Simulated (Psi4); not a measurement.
# MP2, SCS-MP2 and SOS-MP2 from spin components

System: C$_{3}$H$_{6}$O$_{3}$ (SMILES OCC1OCO1), singlet, at a GFN2-xTB geometry. Level: MP2/def2-SVPD in Psi4 1.11. Sums are taken with unrounded values, so a last digit can differ.

The Psi4 input:
```
memory 2 GB

molecule {
0 1
  O    -2.25315867    0.43964156    0.21651823
  C    -1.27266184   -0.50302096   -0.11343080
  C     0.07999519   -0.11940556    0.48543216
  O     0.69544396    0.98144217   -0.17428804
  C     1.76116687    0.10858399   -0.47526530
  O     1.14363768   -0.99334522    0.15402663
  H    -1.95155526    1.30815283   -0.07800968
  H    -1.16053313   -0.60553119   -1.20187779
  H    -1.58810369   -1.46008657    0.30665503
  H    -0.01365365    0.05058471    1.56949947
  H     2.70308269    0.40414818    0.00664473
  H     1.91237805   -0.03612108   -1.55338269
}

set basis def2-svpd
set freeze_core true

energy('mp2')
print_variables()
```

It gave an SCF energy of -341.390153 Eh, a same-spin correlation energy of -0.256234 Eh and an opposite-spin one of -0.739576 Eh.

**Question.** Work out the MP2, SCS-MP2 (6/5 and 1/3) and SOS-MP2 (1.3 and 0) correlation and total energies.

**Answer.** MP2: -0.739576 + (-0.256234) = -0.995810 Eh, total -342.385964 Eh, as the program printed. SCS-MP2: 1.2 × (-0.739576) + (-0.256234)/3 = -0.972902 Eh, total -342.363056 Eh. SOS-MP2: 1.3 × (-0.739576) = -0.961449 Eh, total -342.351602 Eh. Opposite spins carry 74 % of the MP2 correlation; same-spin pairs are already kept apart by exchange.
